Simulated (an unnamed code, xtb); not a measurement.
## C3H4BBrN2: 9 structures ranked

9 gas-phase structures of C3H4BBrN2, from a drawn sample of its isomers (lower ones may exist). Each was relaxed with GFN2-xTB:

A. `Bc1nc(Br)c[nH]1`, a singlet
B. `Bc1ncc(Br)[nH]1`, a singlet
C. `Bn1cnc(Br)c1`, a singlet
D. `Bc1c[nH]c(Br)n1`, a singlet
E. `Bn1cncc1Br`, a singlet
F. `Bc1cnc(Br)[nH]1`, a singlet
G. `Bn1ccnc1Br`, a singlet
H. `Bc1nc[nH]c1Br`, a singlet
I. `Bc1[nH]cnc1Br`, a singlet

Task: Estimate their order in r2SCAN-D4/def2-SVP energy at these geometries, lowest first.

Result: Calculated order at r2SCAN-D4/def2-SVP: C (0.000), G (0.073), E (0.091), I (0.406), F (0.438), A (0.573), B (0.627), D (0.695), H (0.732) eV. Less than 1 kcal/mol parts G and E; I and F; D and H, so the order within those pairs means little.

Energies above the lowest of each column, in eV; the last columns are at B3LYP/def2-SVP geometries and were run for some of them only (a dash: not run or not comparable):

```
structure  GFN2-xTB  HF/STO-3G  r2SCAN-D4/def2-SVP  B3LYP/def2-SVP  CCSD(T)/def2-SVP + ΔMP2/def2-TZVPP
        C     0.000      0.000               0.000           0.000                               0.000
        G     0.000      0.041               0.073           0.088                               0.074
        E     0.040      0.081               0.091           0.103                               0.069
        I     0.733      0.933               0.406           0.489                               0.559
        F     0.766      0.955               0.438           0.502                               0.595
        A     0.877      1.065               0.573           0.639                               0.728
        B     0.894      1.103               0.627               –                                   –
        D     0.971      1.111               0.695               –                                   –
        H     0.963      1.152               0.732               –                                   –
```

Every level run on C puts it lowest or level with the lowest. CCSD(T)/def2-SVP + ΔMP2/def2-TZVPP orders those it was run on as C (0.000), E (0.069), G (0.074), I (0.559), F (0.595), A (0.728) eV. Less than 1 kcal/mol parts E and G; I and F, so the order within those pairs means little. Flexible structures stand in one conformer each, not always the lowest. Frequencies (GFN2-xTB) were run for A, C, E, F, G, I alone. ΔMP2 is the change of the MP2 energy from the smaller to the larger basis.

Over these structures GFN2-xTB departs from r2SCAN-D4/def2-SVP by 0.147 eV on average once a common shift is removed. The r2SCAN-D4/def2-SVP energy: about 3.9 s on a shared host (unnamed code, xtb 6.7.1).

Hardware for the timed runs behind this: 2 threads of Arm Neoverse V2. The machines were shared, and the unnamed code was a development build.
